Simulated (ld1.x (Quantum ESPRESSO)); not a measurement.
**BLYP PAW dataset for lanthanum, scalar-relativistic all-electron reference.**

ld1.x (Quantum ESPRESSO) 7.5 input, shortened:

```
&input
   title='La', zed=57., rel=1, dft='BLYP', iswitch=3,
   config='[Xe] 4f0 5d1 6s2 6p0'
 /
 &inputp
   pseudotype=3, lpaw=.true., tm=.true., lloc=-1, rcloc=2.60,
   nlcc=.true.,
   which_augfun='BESSEL', rmatch_augfun=1.60
 /
8
5S  1  0   2.00   0.00  2.00  2.15  0.0
6S  2  0   2.00   0.00  2.00  2.15  0.0
5P  2  1   6.00   0.00  2.55  2.75  0.0
6P  3  1   0.00   0.00  2.55  2.75  0.0
5D  3  2   1.00   0.00  3.05  4.00  0.0
5D  3  2   0.00   1.05  3.05  4.00  0.0
4F  4  3   0.00   0.00  1.90  2.05  0.0
4F  4  3   0.00   3.05  1.90  2.05  0.0
 &test
   configts(1)='4f0 5s2 5p6 5d1 6s2 6p0'
 /
```

All-electron outer shells of the reference configuration (BLYP, scalar-relativistic, ld1.x):

```json
{"shell": "4p", "level (eV)": "-199.61", "outermost node (bohr)": "0.34", "outermost maximum (bohr)": "0.63"}
{"shell": "4d", "level (eV)": "-103.54", "outermost node (bohr)": "0.32", "outermost maximum (bohr)": "0.68"}
{"shell": "5s", "level (eV)": "-38.70", "outermost node (bohr)": "0.77", "outermost maximum (bohr)": "1.41"}
{"shell": "5p", "level (eV)": "-22.14", "outermost node (bohr)": "0.83", "outermost maximum (bohr)": "1.58"}
{"shell": "4f", "level (eV)": "-4.12", "outermost node (bohr)": "–", "outermost maximum (bohr)": "0.75"}
{"shell": "6s", "level (eV)": "-3.52", "outermost node (bohr)": "1.86", "outermost maximum (bohr)": "3.79"}
{"shell": "5d", "level (eV)": "-2.90", "outermost node (bohr)": "0.95", "outermost maximum (bohr)": "2.24"}
{"shell": "6p", "level (eV)": "-1.20", "outermost node (bohr)": "2.21", "outermost maximum (bohr)": "5.05"}
```

Calculated quality:

```json
{
 "Configuration tests": "test run stopped at test 3 of 7 (negative rho)",
 "Lowest eigenvalue of the overlap operator": "-0.16 (p channel); it is negative, so in a basis up to 400 Ry S is not positive definite and the file is unfit for use"
}
```

The ghost test of this file was not conclusive. Its overlap operator is not positive definite in a basis up to 400 Ry (lowest eigenvalue p -0.16), so the file is unfit for use: the generalised eigenproblem breaks down once the basis is large enough, and its test numbers describe a broken file.

Generation and tests took about 9.1 s on one core of a shared server CPU.
